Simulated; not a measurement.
Q: Neutral actinium, 89 electrons, occupied as [Rn] 7s2 7d1 (not the ground configuration). Calculated with a radial shooting solver on a logarithmic mesh with Libxc functionals: scalar-relativistic Kohn-Sham, PBEsol, spin-polarised, spherical densities, finite nucleus; open shells are filled with parallel spins first (spin-orbit coupling, left out, can overturn this in heavy ions); Fermi nuclear charge, rms radius 5.6697 fm. Some entries of the table are withheld. Estimate them.

orbital  occ.  eigenvalue (hartree)  <r^2> (bohr^2)
1s down     1             -3930.675       0.0002874
1s up       1             -3930.675       0.0002874
2s up       1             -725.8774        0.004313
2s down     1             -725.8774        0.004313
2p up       3             -610.0628        0.003792
2p down     3             -610.0628        0.003792
3s up       1             -181.1405         0.02763
3s down     1             -181.1405         0.02763
3p up       3             -148.6880         0.02927
3p down     3             -148.6880         0.02927
3d up       5             -118.9765         0.02432
3d down     5             -118.9765         0.02432
4s up       1             -45.11500          0.1288
4s down     1             -45.11498          0.1288
4p up       3             -34.49370          0.1493
4p down     3             -34.49368          0.1493
4d up       5             -23.28392          0.1640
4d down     5             -23.28389          0.1640
4f up       7             -11.22074          0.1688
4f down     7             -11.22072          0.1688
5s up       1              -9.80881          0.5701
5s down     1              -9.80874          0.5701
5p up       3              -6.59885          0.7267
5p down     3              -6.59878          0.7267
5d up       5              -3.10870             (1)
5d down     5              -3.10864             (2)
6s up       1              -1.65362           2.841
6s down     1              -1.65329           2.841
6p up       3                   (3)           4.302
6p down     3                   (4)           4.301
7s up       1              -0.24626           17.59
7s down     1              -0.24521           17.57
7d up       1              -0.02907           139.0

A: 
(1) 5d up <r^2> (bohr^2): 1.050
(2) 5d down <r^2> (bohr^2): 1.050
(3) 6p up eigenvalue (hartree): -0.89644
(4) 6p down eigenvalue (hartree): -0.89589

Timing: the calculation behind this needed 0.26 s of wall time on one thread (processor not recorded).
